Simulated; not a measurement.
Cost and result up the ladder for AlMe2(CN) (C₃H₆AlN) (11 atoms). Total charge 0; singlet. Geometry: PBE0-D4/def2-SVP.

```xyz
11

Al   -0.203   -0.130   -0.160
C     1.024    1.057   -1.090
H     2.052    0.658   -1.055
H     1.062    2.048   -0.606
H     0.759    1.205   -2.148
C    -0.185   -0.530    1.742
H    -0.420    0.373    2.332
H     0.815   -0.860    2.071
H    -0.910   -1.310    2.025
C    -1.586   -0.998   -1.236
N    -2.409   -1.514   -1.876
```

The program on 4 threads of Arm Neoverse V2 on a shared host. Times are rough, and most runs start from the orbitals of an earlier one. ωB97M-V/def2-TZVP serves as the yardstick here, not as an exact answer. Differences are given only for rows in sets of like size (and for xTB, whose basis is part of the method), since another set adds its own error. Binding counts from free atoms at the same level (Al doublet, C triplet, H doublet, N quartet; other spins of the atoms weren't run), without zero-point energy or a counterpoise term.

LC-ωPBE has ω = 0.4 bohr⁻¹. B3LYP takes the VWN-RPA correlation. HSE06 is defined as in plane-wave codes, on full-range PBE exchange. Correlated methods freeze 9 core orbitals.

Correlated methods converge slowly with the basis.

```csv
level,functions,binding energy per atom (eV),difference from ωB97M-V/def2-TZVP (eV)
HSE06-D4/def2-TZVP,197,4.11,-0.01
CCSD(T)/def2-TZVPP,250,4.01,-0.11
MP2/def2-TZVP,197,4.04,-0.08
HF/STO-3G,35,3.84,–
LC-ωPBE/def2-TZVP,197,4.10,-0.02
PBE0-D4/def2-TZVP,197,4.11,-0.01
PBE-D4/def2-SVP,104,4.21,–
PBE-D4/def2-TZVP (with forces),197,4.19,0.07
revPBE-D4/def2-TZVP,197,4.09,-0.03
B3LYP-D4/6-31G,61,3.96,–
ωB97M-V/def2-TZVP,197,4.12,0.00
PBE0-D4/def2-SVP,104,4.13,–
LDA (SPW92)/def2-TZVP,197,4.63,0.51
r2SCAN-D4/def2-TZVP,197,4.10,-0.01
```

(1) Estimate how long each takes.

Results:

(1) HF/STO-3G 0.1 s; PBE-D4/def2-SVP 0.6 s; B3LYP-D4/6-31G 0.6 s; LDA (SPW92)/def2-TZVP 0.7 s; PBE0-D4/def2-SVP 0.75 s; revPBE-D4/def2-TZVP 1.1 s; MP2/def2-TZVP 1.2 s; PBE-D4/def2-TZVP (with forces) 1.4 s; LC-ωPBE/def2-TZVP 1.4 s; PBE0-D4/def2-TZVP 1.5 s; HSE06-D4/def2-TZVP 1.6 s; r2SCAN-D4/def2-TZVP 2.2 s; ωB97M-V/def2-TZVP 4.6 s; CCSD(T)/def2-TZVPP 4.2 min. On shared hardware such times vary by a factor of up to 3.
